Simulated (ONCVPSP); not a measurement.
**PBE ONCV dataset for Am (Z = 95), fully relativistic all-electron reference.**

- Element: Am
- Generator: ONCVPSP 4.0.1
- Type: optimised norm-conserving Vanderbilt (ONCV)
- Functional: PBE
- Relativity: fully relativistic
- Frozen core: [Xe] 4f14 5d10 5f7
- Valence charge: 10
- Reference configuration: 6s2 6p6 (charge +2)
- Partial waves: 6s: rc 1.85 bohr, ncon 5, nbas 8, qcut 5.6 1/bohr, 2 projectors, debl 0.4 Ha; 6p: rc 1.90 bohr, ncon 3, nbas 6, qcut 3.8 1/bohr, 1 projector; d scattering state at 0.18 Ha: rc 2.05 bohr, ncon 4, nbas 9, qcut 5.2 1/bohr, 2 projectors, debl 3 Ha
- Local potential: polynomial inside 1.25 bohr (lpopt 5, dvloc0 4 Ha)
- Core correction: polynomial model core, fcfact 0.6

Open shells are filled in proportion to 2j + 1.

All-electron outer shells of the reference configuration (PBE, scalar-relativistic, ld1.x):

| shell | level (eV) | outermost node (bohr) | outermost maximum (bohr) |
| --- | --- | --- | --- |
| 5f | -16.05 | 0.41 | 0.96 |
| 7s | -14.80 | 1.64 | 3.11 |
| 6d | -13.16 | 1.00 | 2.24 |
| 7p | -9.77 | 2.07 | 4.04 |

(1) Does this generation succeed?

Results:

(1) No. ONCVPSP 4.0.1 stopped with "ERROR pspot: first pseudo wave function has node, program will stop": the optimised pseudo-wave of the first projector has a node, so the radial equation cannot be inverted for a potential. It happened in the s channel.

The ONCVPSP run behind this lasted 0.44 s of wall time on one thread (processor not recorded).
